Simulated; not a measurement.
Total energies of MoCp2(NMe) (C11H13MoN) from the program at PBE0-D4/def2-SVP, gas phase (1 Eh = 27.2114 eV = 2625.5 kJ/mol). The reference geometry is relaxed at PBE-D4/def2-SVP.

| state | geometry | energy (Eh) |
| --- | --- | --- |
| charge 0 singlet | reference | -549.05795 |
| charge 1 doublet | reference | -548.83487 |
| charge 0 triplet | relaxed at PBE-D4/def2-SVP | -549.02230 |
| free Mo atom (septet) | – | -68.08226 |
| free C atom (triplet) | – | -37.76066 |
| free H atom (doublet) | – | -0.50029 |
| free N atom (quartet) | – | -54.47898 |

In the def2 sets Mo takes a core potential; there is no spin–orbit coupling.

(1) Work out the vertical ionisation energy to the doublet.

(2) Which of the charge 0 states is lowest, and how far above it are the others?

(3) What is the binding energy per atom against free atoms?

(1) E(charge 1 doublet) − E(charge 0 singlet) = -548.83487 − (-549.05795) = 0.22308 Eh = 6.07 eV. For comparison, −ε of the highest occupied level is 4.79 eV at this level, 1.28 eV less.

(2) The singlet. triplet: -549.02230 − (-549.05795) = 0.03565 Eh = 93.6 kJ/mol. The triplet differs in its bonds from the reference.

(3) Atoms: 1 × (-68.08226) + 11 × (-37.76066) + 13 × (-0.50029) + 1 × (-54.47898) = -544.43227 Eh. Binding: -544.43227 − (-549.05795) = 4.62568 Eh = 125.87 eV, or 4.84 eV for each of 26 atoms (no zero-point energy, no counterpoise term).

The restricted singlet is unstable towards broken spin symmetry in Hartree–Fock (as tested in another run); at PBE0-D4/def2-SVP this wasn't settled.

Cost: 3 timed runs behind this (PBE0-D4/def2-SVP single point; inputs of 26 atoms) needed 8.5 to 24 s of wall time each, on 6 threads of Arm Neoverse V2. Launch command: `dft run in.yaml --threads 6 --pin off --events-out ev --progress --plain --max-ram 7833MiB`. The hosts were shared, so the times are rough. The program was a development build.
